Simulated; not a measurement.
# What each rung costs, and what it gives

Saddle point of CH12N2Si, closed shell (CH₆Si ([CH3][SiH3]) + NH₃ + NH₃ → CH₇NSi ([CH3][SiH2][NH2]) + NH₃ + H₂; bonds formed: Si1–N7, H2–H8, H6–N9; bonds broken: Si1–H2, H6–N7, H8–N9), PBE0-D4/def2-TZVP structure:

Si1  (-0.278, 0.279, -1.196)
H2  (-0.082, -1.352, -0.610)
H3  (-0.611, 1.738, -1.584)
H4  (-0.544, -0.333, -2.535)
C5  (1.521, 0.653, -0.716)
H6  (-0.723, -0.178, 1.316)
N7  (-1.547, 0.335, 0.143)
H8  (0.200, -1.334, 0.713)
N9  (0.062, -0.899, 1.717)
H10  (1.539, 1.260, 0.197)
H11  (1.971, 1.275, -1.494)
H12  (2.141, -0.234, -0.566)
H13  (-2.043, 1.220, 0.141)
H14  (-2.228, -0.410, 0.030)
H15  (0.905, -0.448, 2.054)
H16  (-0.283, -1.573, 2.389)
(Å)

Barriers are electronic and count from the start structure reached by relaxing down the imaginary mode.

Basis: as named in each row; cores frozen in the correlated methods. B3LYP uses VWN-RPA correlation. Extrapolation: Hartree–Fock as exp(−7.88 √X), correlation as X^−2.97.

Times are rough, for one single point on 8 threads of a shared host (Arm Neoverse V1).

The estimate by CCSD(T) at an estimated basis limit (MP2 extrapolated from triple and quadruple zeta, plus CCSD(T) − MP2 in triple zeta) is 173.8 kJ/mol.

| method | basis | time (s) | barrier (kJ/mol) | method less estimate |
| --- | --- | --- | --- | --- |
| HF | STO-3G | under 1 | 349.7 | 175.9 |
| PBE-D4 | STO-3G | under 1 | 101.5 | -72.3 |
| SPW92 | def2-SVP | under 1 | 59.8 | -114.0 |
| B3LYP-D4 | 6-31G | under 1 | 140.2 | -33.6 |
| PBE-D4 | def2-SVP | under 1 | 118.9 | -54.8 |
| PBE0-D4 | def2-SVP | under 1 | 137.1 | -36.6 |
| SPW92 | def2-TZVPP | 1 | 75.7 | -98.1 |
| PBE-D4 | def2-TZVPP | 2 | 132.5 | -41.3 |
| BLYP-D4 | def2-TZVPP | 2 | 157.8 | -16.0 |
| BHLYP-D4 | def2-TZVPP | 2 | 186.3 | 12.5 |
| B3LYP-D4 | def2-TZVPP | 2 | 167.9 | -5.9 |
| PBE0-D4 | def2-TZVPP | 2 | 146.9 | -26.8 |
| CAM-B3LYP-D4 | def2-TZVPP | 2 | 170.3 | -3.4 |
| wB97M-V | def2-SVP | 3 | 155.4 | -18.4 |
| r2SCAN-D4 | def2-TZVPP | 3 | 142.6 | -31.2 |
| r2SCAN0-D4 | def2-TZVPP | 3 | 153.2 | -20.6 |
| B2PLYP | def2-TZVPP | 4 | 177.2 | 3.4 |
| PBE-QIDH | def2-TZVPP | 4 | 159.9 | -13.8 |
| RPA on PBE | def2-TZVPP | 4 | 182.4 | 8.6 |
| CCSD(T) | def2-SVP | 4 | 182.6 | 8.8 |
| wB97X-V | def2-TZVPP | 5 | 172.2 | -1.6 |
| B97M-V | def2-TZVPP | 6 | 156.7 | -17.1 |
| wB97M-V | def2-TZVPP | 6 | 169.1 | -4.6 |
| MP2 | def2-QZVPP | 19 | 166.4 | -7.4 |
| CCSD(T) | def2-TZVPP | 160 | 175.9 | 2.1 |

All methods are single points on the PBE0-D4 structures.

No T1 diagnostic of these runs exceeds 0.011.

Labels in which every atom is bracketed show which atoms are joined, not bond orders.
